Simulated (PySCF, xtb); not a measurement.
One start, two levels: HfOF2, start shape: pyramidal, angles summing to 284°.

```xyz
4

Hf     0.2872     0.6370     0.6224
O     -0.1816     1.2594    -1.4870
F     -1.7303    -0.6439     0.8949
F      1.6246    -1.2526    -0.0304
```
Charge 0, spin multiplicity 1.

With GFN2-xTB in xtb the first stationary point (minimum) lies 62.8 kcal/mol below the start; the intended bonds are there, in a shape that is pyramidal, angles summing to 323°; point group Cs.

### Question
What does PBE0-D3(BJ)/def2-SVP with def2 ECPs, restricted, density fitting in PySCF give from the same start?

### Answer
The same connectivity: the first stationary point (minimum) lies 168.0 kcal/mol below the start; the intended bonds are there, in a shape that is pyramidal, angles summing to 334°; point group Cs.
Bond lengths (Å): Hf1–O2 1.756, Hf1–F3 1.930, Hf1–F4 1.930; angles (°): O2–Hf1–F3 109.2, O2–Hf1–F4 109.2, F3–Hf1–F4 115.9. Spin–orbit coupling is left out, which matters for heavy atoms. Bonds are judged by distance (1.2 times the sum of covalent radii, 1.32 for bridging hydrogen, 1.5 where pieces are held stiffly; atoms across a flat four-ring of two O, N, S or halogen bridges, and doubly bridged s-block atoms, are not joined).
